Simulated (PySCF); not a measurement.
Pu⁶⁴⁺: ionisation energy

Pu⁶⁴⁺ [Ar] 3d10 4s2 (1S) → Pu⁶⁵⁺ [Ar] 3d10 4s1 (2S), as a difference of total energies. Computed with PySCF 2.14 in an uncontracted even-tempered set (17 s from 11 bohr⁻², ratio 2.5; 11 p from 14 bohr⁻², ratio 2.5; 7 d from 25 bohr⁻², ratio 2.5; 4 f from 61 bohr⁻², ratio 2.7; 4 g from 92 bohr⁻², ratio 2.7), with the non-relativistic Hamiltonian (point nucleus). Correlated levels: outer shells: [Ne] frozen; virtual orbitals above 40 to 60 times the deepest correlated orbital energy dropped. The calculations carry no spin-orbit coupling.

```json
{"method": "UHF", "ionisation energy (eV)": "4304.0"}
{"method": "LDA", "ionisation energy (eV)": "4312.7"}
{"method": "PBE", "ionisation energy (eV)": "4313.9"}
{"method": "PBE0", "ionisation energy (eV)": "4311.7"}
{"method": "r2SCAN", "ionisation energy (eV)": "4306.1"}
{"method": "TPSS", "ionisation energy (eV)": "4311.1"}
{"method": "B97-3", "ionisation energy (eV)": "4311.0"}
{"method": "MP2 (outer shells)", "ionisation energy (eV)": "4308.0"}
{"method": "SCS-MP2 (outer shells)", "ionisation energy (eV)": "4308.3"}
```

**Question.** How much does correlation contribute at MP2 (outer shells)?

**Answer.** 4308.0 − (4304.0) = 4.0 eV, measured against UHF.

The gap to the reference is mostly relativistic.

For comparison: 4807 ± 24 eV (theoretical estimate listed by NIST; NIST Atomic Spectra Database, ionization energies).
